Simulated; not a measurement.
Relaxation of C2H12BNSi (17 atoms, charge 0, multiplicity 1), to a largest force component of 0.03 eV/Å in at most 50 steps.

Method: RKS B3LYP-D4/def2-SVP.

```xyz
17
Properties=species:S:1:pos:R:3:forces:R:3
B 0.185 0.605 -0.518 0.39 1.82 0.11
H -0.281 0.102 1.783 -0.50 -1.68 0.73
C 1.440 -0.355 -0.522 0.02 0.04 -0.03
H 1.196 -1.381 -0.205 -0.01 -0.01 0.01
H 1.800 -0.429 -1.566 0.01 -0.03 -0.01
H 2.287 0.006 0.083 -0.01 0.01 0.00
C -1.237 0.087 -0.970 -0.02 0.01 -0.05
H -1.495 -0.861 -0.470 0.01 0.00 0.02
H -2.071 0.788 -0.814 0.00 0.01 0.00
H -1.201 -0.146 -2.052 -0.01 0.02 0.02
N 0.389 2.047 -0.212 -0.21 -1.57 -0.64
H 1.335 2.323 0.040 0.03 -0.04 -0.02
Si -0.788 3.340 -0.309 -0.07 -0.03 0.05
H -1.450 3.399 -1.644 0.01 0.02 -0.01
H -1.859 3.182 0.720 -0.03 0.00 0.00
H -0.076 4.624 -0.049 0.03 0.00 -0.02
H -0.094 0.771 1.604 0.36 1.44 -0.13
```

**Question.** Where does it end, and by what steps?

**Answer.** It converged. The force dipped under the threshold on the way, but the program's further checks kept it going. After 25 steps the energy has fallen by 0.319 eV; H2 moved furthest, 1.69 Å.

```
step  energy less start (eV)  largest force component (eV/Å)  accepted
   0                  0.0000                           1.818       yes
   1                 -0.1917                           0.952       yes
   2                 -0.2611                           0.238       yes
   3                 -0.2884                           0.087       yes
   4                 -0.2965                           0.091       yes
   5                 -0.3001                           0.049       yes
   6                 -0.3023                           0.095       yes
   7                 -0.3043                           0.151       yes
   8                 -0.3067                           0.176       yes
   9                 -0.3088                           0.193       yes
  10                 -0.3110                           0.150       yes
  11                 -0.3130                           0.058       yes
  12                 -0.3144                           0.032       yes
  13                 -0.3149                           0.055       yes
  14                 -0.3153                           0.073       yes
  15                 -0.3156                           0.055       yes
  16                 -0.3165                           0.079       yes
  17                 -0.3161                           0.251        no
  18                 -0.3171                           0.074       yes
  19                 -0.3175                           0.086       yes
  20                 -0.3177                           0.119       yes
  21                 -0.3180                           0.084       yes
  22                 -0.3182                           0.022       yes
  23                 -0.3184                           0.018       yes
  24                 -0.3185                           0.038       yes
  25                 -0.3186                           0.013       yes
```

```xyz
17
Properties=species:S:1:pos:R:3
B 0.178 0.583 -0.778
H 0.096 0.999 3.168
C 1.405 -0.418 -0.725
H 1.126 -1.342 -0.187
H 1.685 -0.741 -1.744
H 2.307 -0.008 -0.242
C -1.187 0.117 -1.438
H -1.581 -0.766 -0.902
H -1.990 0.872 -1.462
H -1.014 -0.217 -2.476
N 0.304 1.887 -0.229
H 1.210 2.120 0.172
Si -0.893 3.179 -0.187
H -1.322 3.582 -1.557
H -2.106 2.783 0.584
H -0.245 4.343 0.483
H 0.106 1.127 2.418
```

Whether the end is a true minimum wasn't checked by a vibrational analysis.

Time of the run: 66 s on 4 threads of Arm Neoverse V1, on a shared host, peak memory 0.37 GiB.
